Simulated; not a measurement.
Values are calculated unless marked as measured or tabulated.
K2+, configuration [Ne] 3s2 3p4.75 3d0.25 (fractional occupations, a model configuration). Level of theory: non-relativistic Kohn-Sham, LDA (Slater exchange, Perdew-Zunger correlation), spin-unpolarised, spherical densities, point nucleus (a radial shooting solver on a logarithmic mesh with Libxc functionals).

X-ray form factor f0, the Fourier transform of the density (f0(0) = 17):

| sin(theta)/lambda (1/angstrom) | f0 (electrons) |
|---|---|
| 0.05 | 16.710 |
| 0.1 | 15.904 |
| 0.15 | 14.744 |
| 0.2 | 13.424 |
| 0.25 | 12.113 |
| 0.3 | 10.927 |
| 0.4 | 9.096 |
| 0.5 | 7.912 |
| 0.6 | 7.116 |
| 0.8 | 5.912 |
| 1 | 4.805 |
| 1.25 | 3.591 |
| 1.5 | 2.695 |
| 2 | 1.738 |

Time and hardware: the calculation behind this took 0.04 s of wall time on one thread (processor not recorded).
